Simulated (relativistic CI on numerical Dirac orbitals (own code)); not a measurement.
Forbidden transitions in Mc LVIII

These numbers are calculated, not measured: Dirac-Coulomb-Breit CI, KLI orbitals optimised for each configuration, model QED (radiative potential, 1s self-energy scaled to tabulated hydrogen-like ionisation energies up to Z = 110 and extrapolated), unscaled Slater integrals (own radial code, finite nucleus).

CI space (outside the closed core [Ar] 3d10): 4s2 4p6 4d10 4f12, 4s2 4p6 4d9 4f13, 4s2 4p6 4d10 4f11 5s, 4s2 4p6 4d8 4f14, 4s2 4p6 4d10 4f10 5s2, 4s2 4p5 4d10 4f13, 4s2 4p6 4d10 4f11 5p, 4s2 4p6 4d10 4f10 5s 5p, 4s2 4p6 4d9 4f12 5s, 4s2 4p6 4d9 4f11 5s2, 4s2 4p6 4d10 4f11 5d, 4s2 4p4 4d10 4f14, 4s2 4p6 4d8 4f13 5s, 4s2 4p6 4d10 4f10 5s 5d, 4s2 4p6 4d10 4f10 5p2, 4s 4p6 4d10 4f13, 4s2 4p6 4d9 4f12 5p, 4s2 4p6 4d10 4f11 5f, 4s2 4p5 4d9 4f14, 4s2 4p6 4d10 4f11 6s, 4s2 4p6 4d10 4f11 5g, 4s2 4p6 4d8 4f13 5d, 4s2 4p5 4d10 4f11 5s2, 4s2 4p5 4d10 4f12 5s, 4p6 4d10 4f14, 4s2 4p6 4d10 4f11 6d, 4s 4p6 4d9 4f14, 4s2 4p6 4d10 4f11 7s, 4s2 4p4 4d10 4f13 5s, 4s2 4p4 4d10 4f13 5p, 4s 4p5 4d10 4f14, 4p6 4d10 4f13 5s. Levels of other configurations are missing.

```
λ vac (Å)                            Lower                             Upper  Type   A (s⁻¹)  log gf
   179.02  4s2 4p6 4d10 4f11 5s 5D°_4 [51]  4s2 4p6 4d10 4f11 5s 3F°_4 [105]    M1  3.34e+05   -4.84
   217.98  4s2 4p6 4d10 4f11 5s 5I°_7 [26]   4s2 4p6 4d10 4f11 5s 3K°_7 [76]    M1  2.10e+05   -4.65
   220.39       4s2 4p6 4d10 4f12 3H_6 [1]        4s2 4p6 4d10 4f12 1I_6 [9]    M1  2.24e+05   -4.67
   222.91  4s2 4p6 4d10 4f11 5s 3G°_4 [62]  4s2 4p6 4d10 4f11 5s 3F°_4 [105]    M1  3.58e+05   -4.62
   227.20      4s2 4p6 4d10 4f12 3P_1 [10]       4s2 4p6 4d10 4f12 1S_0 [13]    M1  2.10e+06   -4.79
   235.15  4s2 4p6 4d10 4f11 5s 3K°_8 [31]   4s2 4p6 4d10 4f11 5s 1L°_8 [81]    M1  4.88e+05   -4.16
   235.72  4s2 4p6 4d10 4f11 5s 5I°_8 [14]   4s2 4p6 4d10 4f11 5s 3K°_8 [31]    M1  5.38e+05   -4.12
   243.42  4s2 4p6 4d10 4f11 5s 3K°_7 [36]   4s2 4p6 4d10 4f11 5s 3L°_7 [80]    M1  4.66e+05   -4.21
   247.14  4s2 4p6 4d10 4f11 5s 5G°_5 [38]   4s2 4p6 4d10 4f11 5s 3F°_4 [83]    M1  1.29e+06   -3.97
   249.71       4s2 4p6 4d10 4f12 3F_3 [7]       4s2 4p6 4d10 4f12 3F_2 [12]    M1  1.04e+06   -4.31
   252.23       4s2 4p6 4d10 4f12 1D_2 [3]       4s2 4p6 4d10 4f12 3P_1 [10]    M1  4.23e+05   -4.92
   255.49  4s2 4p6 4d10 4f11 5s 3H°_4 [29]   4s2 4p6 4d10 4f11 5s 5F°_3 [72]    M1  5.54e+05   -4.42
   256.37  4s2 4p6 4d10 4f11 5s 5I°_5 [67]  4s2 4p6 4d10 4f11 5s 3H°_4 [110]    M1  1.55e+06   -3.86
   258.01  4s2 4p6 4d10 4f11 5s 3K°_8 [31]   4s2 4p6 4d10 4f11 5s 3K°_7 [76]    M1  4.80e+05   -4.14
   263.99  4s2 4p6 4d10 4f11 5s 5I°_7 [26]   4s2 4p6 4d10 4f11 5s 5I°_6 [68]    M1  1.88e+06   -3.59
   266.17  4s2 4p6 4d10 4f11 5s 3H°_6 [18]   4s2 4p6 4d10 4f11 5s 5G°_5 [38]    M1  7.39e+05   -4.06
   269.43       4s2 4p6 4d10 4f12 3H_5 [5]       4s2 4p6 4d10 4f12 3H_4 [11]    M1  1.17e+06   -3.94
   269.70  4s2 4p6 4d10 4f11 5s 3G°_3 [33]   4s2 4p6 4d10 4f11 5s 5F°_2 [73]    M1  8.41e+05   -4.34
   270.28  4s2 4p6 4d10 4f11 5s 3G°_5 [16]   4s2 4p6 4d10 4f11 5s 5F°_4 [32]    M1  8.21e+05   -4.09
   272.85  4s2 4p6 4d10 4f11 5s 5I°_6 [27]   4s2 4p6 4d10 4f11 5s 5I°_5 [67]    M1  1.81e+06   -3.65
   275.44       4s2 4p6 4d10 4f12 3F_4 [2]        4s2 4p6 4d10 4f12 3F_3 [7]    M1  7.39e+05   -4.23
   278.39  4s2 4p6 4d10 4f11 5s 3G°_5 [16]   4s2 4p6 4d10 4f11 5s 3H°_6 [30]    M1  1.31e+05   -4.71
   280.34  4s2 4p6 4d10 4f11 5s 3H°_4 [29]   4s2 4p6 4d10 4f11 5s 5I°_4 [69]    M1  7.72e+05   -4.09
   280.54       4s2 4p6 4d10 4f12 3F_4 [2]        4s2 4p6 4d10 4f12 1G_4 [6]    M1  4.49e+05   -4.32
   282.03  4s2 4p6 4d10 4f11 5s 5D°_2 [49]   4s2 4p6 4d10 4f11 5s 5D°_2 [84]    M1  4.84e+05   -4.54
   282.27       4s2 4p6 4d10 4f12 1D_2 [3]        4s2 4p6 4d10 4f12 3P_2 [8]    M1  6.09e+05   -4.44
   283.24  4s2 4p6 4d10 4f11 5s 5I°_8 [14]   4s2 4p6 4d10 4f11 5s 5I°_7 [26]    M1  1.23e+06   -3.65
   283.41  4s2 4p6 4d10 4f11 5s 3L°_9 [48]   4s2 4p6 4d10 4f11 5s 1L°_8 [81]    M1  4.32e+05   -4.05
   285.30       4s2 4p6 4d10 4f12 3H_6 [1]        4s2 4p6 4d10 4f12 3H_5 [5]    M1  1.04e+06   -3.86
   286.57  4s2 4p6 4d10 4f11 5s 3D°_3 [22]   4s2 4p6 4d10 4f11 5s 5D°_4 [51]    M1  2.99e+05   -4.48
   287.03  4s2 4p6 4d10 4f11 5s 3G°_5 [16]   4s2 4p6 4d10 4f11 5s 5F°_5 [28]    M1  5.75e+05   -4.11
   287.35       4s2 4p6 4d10 4f12 1G_4 [6]       4s2 4p6 4d10 4f12 3H_4 [11]    M1  2.78e+05   -4.51
   291.79  4s2 4p6 4d10 4f11 5s 3F°_3 [66]  4s2 4p6 4d10 4f11 5s 3F°_4 [105]    M1  3.64e+05   -4.38
   295.00  4s2 4p6 4d10 4f11 5s 1L°_8 [52]   4s2 4p6 4d10 4f11 5s 3L°_7 [80]    M1  4.01e+05   -4.11
   295.46       4s2 4p6 4d10 4f12 3P_2 [8]       4s2 4p6 4d10 4f12 3F_2 [12]    M1  4.56e+05   -4.53
   295.61  4s2 4p6 4d10 4f11 5s 3I°_7 [15]   4s2 4p6 4d10 4f11 5s 5I°_6 [27]    M1  1.19e+06   -3.69
   296.09  4s2 4p6 4d10 4f11 5s 3H°_6 [18]   4s2 4p6 4d10 4f11 5s 3H°_6 [30]    M1  2.69e+05   -4.34
   297.38  4s2 4p6 4d10 4f11 5s 3F°_4 [17]   4s2 4p6 4d10 4f11 5s 3H°_4 [29]    M1  5.23e+05   -4.20
   298.24  4s2 4p6 4d10 4f11 5s 1H°_5 [35]   4s2 4p6 4d10 4f11 5s 5I°_4 [69]    M1  5.21e+05   -4.20
   300.03       4s2 4p6 4d10 4f12 3F_4 [2]        4s2 4p6 4d10 4f12 3H_5 [5]    M1  3.55e+04   -5.28
   304.83  4s2 4p6 4d10 4f11 5s 3I°_7 [44]   4s2 4p6 4d10 4f11 5s 3K°_7 [76]    M1  1.67e+05   -4.46
   308.48  4s2 4p6 4d10 4f11 5s 3F°_4 [24]   4s2 4p6 4d10 4f11 5s 3F°_3 [55]    M1  6.22e+05   -4.21
   319.40  4s2 4p6 4d10 4f11 5s 3F°_4 [24]   4s2 4p6 4d10 4f11 5s 5D°_4 [51]    M1  2.36e+05   -4.49
   342.16       4s2 4p6 4d10 4f12 1D_2 [3]        4s2 4p6 4d10 4f12 3F_3 [7]    M1  1.06e+05   -4.88
   355.86       4s2 4p6 4d10 4f12 3P_0 [4]       4s2 4p6 4d10 4f12 3P_1 [10]    M1  2.12e+05   -4.92
```

Terms are leading LS components. Brackets give the number of a level in order of energy, since labels repeat. The list gives strong lines, with weight on those to low levels, among the lowest 400 of 9992 levels, so that lines to higher ones, which can be the strongest, are missing. Levels whose partners in the same complex of configurations lie outside the list can be far off, and so can their lines. Rates are taken at the computed energies, electric ones in the length gauge.

At this charge energies of transitions that change n are usually good to better than 1 %, and those within a shell (Δn = 0) to a few per cent.

LS names give the leading component of a level, which can be under half, so a name can repeat, a term be missing and a line seem to break the LS rules.

Cost: the run behind this took 14 s (wall time) on one thread (processor not recorded).
